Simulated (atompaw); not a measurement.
## Pa: variants of one PAW (atompaw) potential

Base potential:

* Element: protactinium (Pa)
* Generator: atompaw 4.2.0.5
* Type: PAW
* Functional: PBE
* Relativity: scalar-relativistic
* Frozen core: [Xe] 4f14 5d10
* Valence charge: 13
* Reference configuration: 5f2 6s2 6p6 6d1 7s2 7p0
* Partial waves: 6s (bound); 7s (bound); 6p (bound); 7p (bound, empty); 6d (bound); 6d channel at 1.15 Ry; 5f (bound); 5f channel at 0.85 Ry
* Local potential: bessel scheme, radius 2.85 bohr
* Core correction: smooth core density matched at 1.95 bohr
* Augmentation charge: sinc compensation charge, radius 2.60 bohr; PAW radius 3.00 bohr; waves and projectors: bloechl

All-electron outer shells of the reference configuration (PBE, scalar-relativistic, ld1.x):

| shell | level (eV) | outermost node (bohr) | outermost maximum (bohr) |
| --- | --- | --- | --- |
| 5p | -196.92 | 0.41 | 0.71 |
| 5d | -93.11 | 0.43 | 0.82 |
| 6s | -45.67 | 0.80 | 1.39 |
| 6p | -22.40 | 0.91 | 1.65 |
| 7s | -4.16 | 1.79 | 3.54 |
| 6d | -2.37 | 1.10 | 2.46 |
| 5f | -2.35 | 0.45 | 1.11 |
| 7p | -1.16 | 2.27 | 5.02 |

Cutoffs, loose and tight: the cutoffs (Ry, on a coarse ladder) from which the occupation-weighted sum of valence levels, in a spherical-Bessel basis at the reference potential, stays within 10 and 1 mRy of its value at 400 Ry. They see the waves, projectors and local potential, not the compensation charge or the core. A dash means not determined.

A true bound ghost makes a file unfit for plane-wave use even where its test errors are small: the radial tests pick states by their node count and pass the ghost by.

```tsv
change	outcome	cutoff, loose	cutoff, tight	bound ghosts
base	generated	25 Ry	35 Ry	none
local potential bessel scheme, radius 1.88 bohr	generated	25 Ry	35 Ry	none
augmentation sinc compensation charge, radius 2.30 bohr; PAW radius 3.00 bohr; waves and projectors: bloechl	generated	25 Ry	35 Ry	none
reference 5f2 6s2 6p6 6d2 7s1 7p0	generated	25 Ry	35 Ry	none
local potential vpsmatchnc scheme with l = 4 at -0.5 Ry, radius 2.85 bohr	generated, no UPF (negative core plus compensation charge)	40 Ry	50 Ry	none
functional PBEsol	generated	25 Ry	35 Ry	none
core [Xe] 4f14 5d10 6s2, valence charge 11; reference 5f2 6p6 6d1 7s2 7p0; waves now 7s (bound); 7s channel at 1.2 Ry; 6p (bound); 7p (bound); 6d (bound); 6d channel at 2.2 Ry; 5f (bound); 5f channel at 2.7 Ry; local potential bessel scheme, radius 2.00 bohr; augmentation sinc compensation charge, radius 2.65 bohr; PAW radius 3.00 bohr; waves and projectors: bloechl	generated	25 Ry	30 Ry	s
wave 5f channel at 0.85 Ry becomes 5f channel at -0.09 Ry	generated	21 Ry	25 Ry	none
waves 6s (bound): rc 2.65 bohr; 7s (bound): rc 2.35 bohr; 6p (bound): rc 2.55 bohr; 7p (bound): rc 2.70 bohr; 6d (bound): rc 3.00 bohr; 6d channel at 1.15 Ry: rc 3.00 bohr; 5f (bound): rc 3.00 bohr; 5f channel at 0.85 Ry: rc 1.35 bohr; augmentation sinc compensation charge, radius 2.60 bohr; PAW radius 3.00 bohr; waves and projectors: modrrkj vanderbiltortho	generated	12 Ry	21 Ry	none
```

(1) What comes out with this change to the base: waves 6s (bound): rc 2.65 bohr; 7s (bound): rc 2.35 bohr; 6p (bound): rc 2.55 bohr; 7p (bound): rc 2.70 bohr; 6d (bound): rc 3.00 bohr; 6d channel at 1.15 Ry: rc 3.00 bohr; 5f (bound): rc 3.00 bohr; 5f channel at 0.85 Ry: rc 1.35 bohr; augmentation sinc compensation charge, radius 2.60 bohr; PAW radius 3.00 bohr; waves and projectors: custom rrkj vanderbiltortho?

(2) What comes out with this change to the base: all radii scaled by about 0.94 (s 2.50, p 2.40, d 2.84, f 2.84 bohr); local potential bessel scheme, radius 2.68 bohr; augmentation sinc compensation charge, radius 2.46 bohr; PAW radius 2.84 bohr; waves and projectors: bloechl; core correction smooth core density matched at 1.84 bohr?

Answers

(1) outcome: generated; cutoff, loose: 15 Ry; cutoff, tight: 21 Ry; bound ghosts: none.

(2) outcome: generated; cutoff, loose: 30 Ry; cutoff, tight: 35 Ry; bound ghosts: none.

Timing: 11 timed runs behind this took 24 to 25 s of wall time each (median 25 s), on one thread (processor not recorded).
